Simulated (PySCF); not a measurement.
CBr$_{4}$, charge -1, doublet, at the geometry of the source list (a state made from the parent by changing its charge; the spin is typed, not shown lowest) (in this run its highest filled SCF level lies above zero, so its values depend strongly on the basis, on diffuse functions most of all); PySCF with HF/STO-3G.

A correct input:

Input for PySCF:
```python
from pyscf import gto, scf

mol = gto.Mole()
mol.atom = '''
Br
C  1 1.940793
Br 2 1.940779 1 109.470830
Br 2 1.940817 3 109.469001 1 120.001290
Br 2 1.940801 3 109.469593 4 119.998017
'''
mol.basis = 'sto-3g'
mol.charge = -1
mol.spin = 1
mol.verbose = 4
mol.build()

mf = scf.UHF(mol)
mf.kernel()
```

It converges to -10215.86976 Eh.

Edit:
```diff
 mol.basis = 'sto-3g'
-mol.charge = -1
+mol.charge = 0
 mol.spin = 1
```

Q: What happens when this is run?

A: The charge was typed as 0. The program stops before any SCF cycle: `RuntimeError: Electron number 146 and spin 1 are not consistent`.

Edit:
```diff
-mf = scf.UHF(mol)
+mf = scf.RHF(mol)
 mf.kernel()
```

Q: Predict the outcome of the edited job.

A: A restricted method was typed for an open shell. The run ends without an error, but with the result of another method (restricted open-shell): -10215.86926 Eh against -10215.86976 Eh for the correct input (0.315 kcal/mol).

Edit:
```diff
 mol.charge = -1
-mol.spin = 1
+mol.spin = 2
 mol.build()
```

Q: What happens when this is run?

A: spin was given the multiplicity 2S+1, but PySCF reads 2S. The program stops before any SCF cycle: `RuntimeError: Electron number 147 and spin 2 are not consistent`.

Edit:
```diff
 '''
-mol.basis = 'sto-3g'
+mol.basis = 'st-3g'
 mol.charge = -1
```

Q: What happens when this is run?

A: The basis name is misspelt as st-3g. The program stops before any SCF cycle: `pyscf.lib.exceptions.BasisNotFoundError: st-3g`.

Edit:
```diff
 mol.basis = 'sto-3g'
-mol.charge = -1
 mol.spin = 1
```

Q: Predict the outcome of the edited job.

A: The charge was left out. The program stops before any SCF cycle: `RuntimeError: Electron number 146 and spin 1 are not consistent`.
